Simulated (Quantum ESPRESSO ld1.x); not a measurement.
Results of a calculation; reference values are marked as such.
Task: The radium ion Ra+, 87 electrons, occupied as [Rn] 7s1. Level of theory: Dirac Kohn-Sham, relativistic LDA (MacDonald-Vosko exchange, VWN5 correlation), spin-unpolarised, spherical densities, point nucleus (ld1.x of Quantum ESPRESSO 7.5). Some entries of the table are withheld. Estimate them.

orbital  occ.  eigenvalue (Ry)  <1/r> (bohr^-1)
1s1/2       2       -7587.5899            113.2
2s1/2       2       -1394.7513            28.34
2p1/2       2       -1343.3760              (1)
2p3/2       4       -1120.6439              (2)
3s1/2       2        -346.4558            10.36
3p1/2       2              (3)              (4)
3p3/2       4              (5)              (6)
3d3/2       4        -234.7577            8.410
3d5/2       6        -224.1675            8.039
4s1/2       2         -85.2506            4.431
4p1/2       2         -74.8702            4.319
4p3/2       4         -61.9182            3.710
4d3/2       4         -45.1875            3.529
4d5/2       6         -42.7686            3.398
4f5/2       6         -20.7603            3.111
4f7/2       8         -20.1561            3.062
5s1/2       2         -18.0902            1.928
5p1/2       2              (7)            1.813
5p3/2       4              (8)            1.589
5d3/2       4          -5.7352            1.352
5d5/2       6          -5.3269            1.304
6s1/2       2          -2.9806           0.7860
6p1/2       2          -1.9509              (9)
6p3/2       4          -1.5320             (10)
7s1/2       1          -0.5827           0.2946

Result: 
(1) 2p1/2 <1/r> (bohr^-1): 28.23
(2) 2p3/2 <1/r> (bohr^-1): 21.58
(3) 3p1/2 eigenvalue (Ry): -323.1033
(4) 3p1/2 <1/r> (bohr^-1): 10.26
(5) 3p3/2 eigenvalue (Ry): -272.3366
(6) 3p3/2 <1/r> (bohr^-1): 8.500
(7) 5p1/2 eigenvalue (Ry): -14.2167
(8) 5p3/2 eigenvalue (Ry): -11.3525
(9) 6p1/2 <1/r> (bohr^-1): 0.6826
(10) 6p3/2 <1/r> (bohr^-1): 0.5932

Timing: the run behind this took 1.5 s on one thread (processor not recorded).
